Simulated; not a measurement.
Reactions of `[F][In]([SH])[Br]`.

Gas-phase electronic energies from the program, PBE0-D4/def2-TZVP geometries. CCSD(T)/CBS is the MP2 limit (def2-TZVPP, def2-QZVPP) plus CCSD(T) − MP2 in def2-TZVPP, frozen cores. This one scheme is used for every species. DFT in def2-TZVPP. B3LYP here is the variant with VWN-RPA as its local correlation; programs differ in this. Elements past krypton have def2 core potentials. For Br, In outer-core shells are correlated without core-valence functions, which leaves a few kJ/mol of doubt a bond. Scalar relativity is left out up to krypton. One conformer a species, not always the lowest.

```json
{"reaction": "`[F][In]([SH])[Br]` + HBr → `[SH][In]([Br])[Br]` + H–F", "B3LYP-D4 (kcal/mol)": "-17.8", "ωB97X-V (kcal/mol)": "-17.0", "PBE-D4 (kcal/mol)": "-17.3", "CCSD(T)/CBS(def2) (kcal/mol)": "-19.8"}
{"reaction": "`[F][In]([SH])[Br]` + HBr → `[F][In]([Br])[Br]` + H₂S", "B3LYP-D4 (kcal/mol)": "-8.4", "ωB97X-V (kcal/mol)": "-8.8", "PBE-D4 (kcal/mol)": "-7.1", "CCSD(T)/CBS(def2) (kcal/mol)": "-8.6"}
{"reaction": "`[F][In]([SH])[Br]` + `[SiH3]OB(Cl)Cl` → `[F][In]([SH])[O][SiH3]` + `ClB(Cl)Br`", "B3LYP-D4 (kcal/mol)": "39.5", "ωB97X-V (kcal/mol)": "38.4", "PBE-D4 (kcal/mol)": "36.5", "CCSD(T)/CBS(def2) (kcal/mol)": "36.8"}
{"reaction": "`[F][In]([SH])[Br]` + H₂S → `[SH][In]([SH])[Br]` + H–F", "B3LYP-D4 (kcal/mol)": "-7.8", "ωB97X-V (kcal/mol)": "-6.8", "PBE-D4 (kcal/mol)": "-8.7", "CCSD(T)/CBS(def2) (kcal/mol)": "-9.8"}
{"reaction": "`[F][In]([SH])[Br]` + H₂O → `[OH][In]([F])[SH]` + HBr", "B3LYP-D4 (kcal/mol)": "24.7", "ωB97X-V (kcal/mol)": "24.2", "PBE-D4 (kcal/mol)": "23.7", "CCSD(T)/CBS(def2) (kcal/mol)": "25.2"}
{"reaction": "`[F][In]([SH])[Br]` + CH₃OH → `C[O][In]([F])[SH]` + HBr", "B3LYP-D4 (kcal/mol)": "26.3", "ωB97X-V (kcal/mol)": "26.2", "PBE-D4 (kcal/mol)": "25.5", "CCSD(T)/CBS(def2) (kcal/mol)": "26.0"}
```

Largest T1 diagnostic: 0.016, for `C[O][In]([F])[SH]`.

Wall-clock times of runs on species here (2 to 9 atoms): PBE-D4/def2-TZVPP single point (14 runs), 0.2 to 4.4 s each; B3LYP-D4/def2-TZVPP single point (14 runs), 0.25 to 10 s each; wB97X-V/def2-TZVPP single point (14 runs), 0.4 to 15 s each; MP2/def2-QZVPP single point (8 runs), 9.5 to 34 s each; PBE0-D4/def2-TZVP relaxation (14 runs), 0.6 s to 1.8 min each; PBE0-D4/def2-TZVP vibrational analysis (13 runs), 0.8 s to 4.4 min each. They ran on 2 to 4 threads of various AMD EPYC, Arm Neoverse and Intel Xeon processors (where recorded). Some hosts were shared, so the times are rough. The program was a development build.
